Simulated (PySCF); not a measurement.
C₃H₁₀NSi, SMILES C[Si](C)(C)[NH] (connectivity only; charge and spin as stated), charge -1, multiplicity 1. Atoms are numbered in the order given.

```xyz
15

C     -1.0465     0.3254    -1.4932
Si     0.0657    -0.1928     0.0000
C      1.4584     1.1157     0.0000
C     -1.0465     0.3254     1.4932
N      0.7394    -1.7178     0.0000
H     -0.4956     0.1959    -2.4392
H     -1.3843     1.3756    -1.4310
H     -1.9443    -0.3139    -1.5455
H      2.0971     0.9879     0.8886
H      1.0647     2.1462     0.0000
H      2.0971     0.9879    -0.8886
H     -1.3843     1.3756     1.4310
H     -1.9443    -0.3139     1.5455
H     -0.4956     0.1959     2.4392
H      0.1012    -2.5112     0.0000
```
Charge -1, spin multiplicity 1.

The structure is a stationary point at PBE0-D3(BJ)/def2-SVPD. The spin state was assumed, not searched. The isomer is the one that the SMILES or the coordinates give; other isomers of the formula were not compared. The values are those of a single conformer.

Level of theory: PySCF with PBE/def2-SVPD.

Mulliken values depend strongly on the basis, most of all with diffuse functions as here. ESP charges are fitted to the potential on shells at 1.4 to 2.0 van der Waals radii. Atomic charges (e):

```tsv
atom	Mulliken	IAO	meta-Löwdin	ESP fit
C1	0.01	-0.75	-0.60	-0.79
Si2	-0.15	1.07	0.84	1.35
C3	0.10	-0.72	-0.58	-0.48
C4	0.01	-0.75	-0.60	-0.79
N5	-0.18	…	-0.92	-1.31
H6	-0.07	…	0.09	0.09
H7	-0.03	…	0.07	0.11
H8	-0.06	…	0.08	0.10
H9	-0.05	…	0.09	0.05
H10	-0.04	…	0.08	0.03
H11	-0.05	…	0.09	0.05
H12	-0.03	…	0.07	0.11
H13	-0.06	…	0.08	0.10
H14	-0.07	…	0.09	0.09
H15	-0.32	…	0.12	0.27
```

Problem. What belongs in the gaps? (The exact figures need the calculation; the answer reports its results.)

Solution. 
- N5, IAO: -1.11
- H6, IAO: 0.12
- H7, IAO: 0.11
- H8, IAO: 0.12
- H9, IAO: 0.13
- H10, IAO: 0.11
- H11, IAO: 0.13
- H12, IAO: 0.11
- H13, IAO: 0.12
- H14, IAO: 0.12
- H15, IAO: 0.19
